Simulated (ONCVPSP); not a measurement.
# Varying the ONCV potential for uranium

Base potential:

U (Z = 92), optimised norm-conserving Vanderbilt (ONCV), made with ONCVPSP 4.0.1 (LDA (Perdew-Wang 92), scalar-relativistic). Core [Xe] 4f14 5d10, reference 5f3 6s2 6p6 6d1 7s2. Waves: 6s+7s: rc 1.85 bohr, ncon 4, nbas 8, qcut 5.1 1/bohr, 2 projectors; 6p: rc 2.55 bohr, ncon 4, nbas 9, qcut 4.8 1/bohr, 2 projectors, debl 3.9 Ha; 6d: rc 3.80 bohr, ncon 4, nbas 8, qcut 4.4 1/bohr, 2 projectors, debl 3.8 Ha; 5f: rc 1.60 bohr, ncon 4, nbas 8, qcut 9.5 1/bohr, 2 projectors, debl 2 Ha. Local part: polynomial inside 1.50 bohr (lpopt 5, dvloc0 0 Ha). Core correction: Teter function, fcfact 1.5, rcfact 1.75.

All-electron outer shells of the reference configuration (LDA (PZ), scalar-relativistic, ld1.x):

| shell | level (eV) | outermost node (bohr) | outermost maximum (bohr) |
| --- | --- | --- | --- |
| 5d | -99.00 | 0.43 | 0.80 |
| 6s | -48.09 | 0.78 | 1.35 |
| 6p | -23.37 | 0.89 | 1.61 |
| 7s | -4.40 | 1.75 | 3.46 |
| 5f | -3.48 | 0.44 | 1.07 |
| 6d | -2.47 | 1.07 | 2.41 |

Cutoffs, loose and tight: the cutoffs (Ha) at which the residual kinetic energy of the hardest occupied pseudo-wave falls to 1 and 0.1 mHa per electron. They do not see the model core or the augmentation charge, which bear on the density cutoff. Test errors are all-electron minus pseudo excitation energies from the reference, over the configurations 5f3 6s2 6p6 6d1 7s1; 5f3 6s2 6p6 6d1 7s0; 5f3 6s2 6p6 6d0 7s0; 5f2 6s2 6p6 6d2 7s2. A dash means not determined; rows that change the core or the reference have their own tests. The largest error is taken over the tests solved by every variant that gives reliable tests at all: 5f2 6s2 6p6 6d2 7s2; 5f3 6s2 6p6 6d1 7s0; 5f3 6s2 6p6 6d1 7s1.

A true bound ghost makes a file unfit for plane-wave use even where its test errors are small: the radial tests pick states by their node count and pass the ghost by.

```tsv
change	outcome	cutoff, loose	cutoff, tight	bound ghosts	GHOST(+) flags above zero	largest test error (meV)
base	generated	38 Ha	43 Ha	s	p, d	+39
all radii but the core radius scaled by about 0.77 (s 1.42, p 1.96, d 2.92, f 1.24 bohr); local potential polynomial inside 1.16 bohr (lpopt 5, dvloc0 0 Ha)	failed: ERROR pspot: first pseudo wave function has node, program will stop	–	–	–	–	–
all radii but the core radius scaled by about 0.84 (s 1.54, p 2.14, d 3.18, f 1.34 bohr); local potential polynomial inside 1.26 bohr (lpopt 5, dvloc0 0 Ha)	failed: ERROR pspot: first pseudo wave function has node, program will stop	–	–	–	–	–
all radii but the core radius scaled by about 0.89 (s 1.64, p 2.28, d 3.38, f 1.42 bohr); local potential polynomial inside 1.34 bohr (lpopt 5, dvloc0 0 Ha)	failed: ERROR pspot: first pseudo wave function has node, program will stop	–	–	–	–	–
all radii but the core radius scaled by about 0.95 (s 1.76, p 2.42, d 3.62, f 1.52 bohr); local potential polynomial inside 1.42 bohr (lpopt 5, dvloc0 0 Ha)	failed: ERROR pspot: first pseudo wave function has node, program will stop	–	–	–	–	–
all radii but the core radius scaled by about 1.03 (s 1.92, p 2.64, d 3.92, f 1.66 bohr); local potential polynomial inside 1.56 bohr (lpopt 5, dvloc0 0 Ha)	failed: oncvpsp: lschvkbb ERROR 2 0 100	–	–	–	–	–
all radii but the core radius scaled by about 1.08 (s 2.00, p 2.76, d 4.12, f 1.74 bohr); local potential polynomial inside 1.62 bohr (lpopt 5, dvloc0 0 Ha)	generated	36 Ha	40 Ha	none	s, p, d	-68
all radii but the core radius scaled by about 1.13 (s 2.08, p 2.88, d 4.28, f 1.80 bohr); local potential polynomial inside 1.68 bohr (lpopt 5, dvloc0 0 Ha)	generated	35 Ha	39 Ha	none	s, p, d	-78
all radii but the core radius scaled by about 1.21 (s 2.24, p 3.10, d 4.62, f 1.94 bohr); local potential polynomial inside 1.82 bohr (lpopt 5, dvloc0 0 Ha)	generated	33 Ha	37 Ha	none	s, p, d	-88
all radii but the core radius scaled by about 1.24 (s 2.30, p 3.18, d 4.72, f 1.98 bohr); local potential polynomial inside 1.86 bohr (lpopt 5, dvloc0 0 Ha)	generated	33 Ha	37 Ha	none	s, d	-83
all radii but the core radius scaled by about 1.33 (s 2.46, p 3.38, d 5.04, f 2.12 bohr); local potential polynomial inside 1.98 bohr (lpopt 5, dvloc0 0 Ha)	generated, projector energies reset by the program	31 Ha	35 Ha	none	d	-60
```

Reading the sweep of the scale of all radii but the core radius (base = 1) (base included, trends over the rows without a ghost): The loose cutoff stays near 33 Ha. Bound ghosts are found at 1. The generation fails at 0.77, 0.84, 0.89, 0.95, 1.03.

Time and hardware: 11 timed runs behind this (5 unconverged or failed) lasted 0.31 to 8.4 s of wall time each (median 7.4 s), on one thread (processor not recorded).
